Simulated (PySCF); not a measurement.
Finite-field polarisability of I- (iodine, charge -1)

[Xe], closed-shell 1S. All numbers are calculated (PySCF 2.14, scalar relativity through the core potential, in aug-cc-pVTZ-PP with ECP28MDF (6s5p4d2f, 55 functions)). Frozen: 4s2 4p6 4d10. Energy changes in a uniform field (μhartree):

| axis | F (au) | HF | MP2 | CCSD | CCSD(T) |
| --- | --- | --- | --- | --- | --- |
| x | 0.0019 | -102.467 | -109.652 | -109.412 | -111.288 |
| x | 0.0038 | -410.062 | -438.842 | -437.892 | -445.412 |

(1) Derive α along x at CCSD(T) from the two fields.

(2) And the mean polarisability at each level?

The polarisability of an anion needs two sets of diffuse s and p functions; this basis lacks them, so these values show the method and not the converged property.

Answers

(1) With ΔE = −αF²/2 − γF⁴/24, α = −(16 ΔE(F) − ΔE(2F))/(6F²) = 61.64 bohr³.

(2) HF 56.76, MP2 60.74, CCSD 60.60, CCSD(T) 61.64 bohr³.
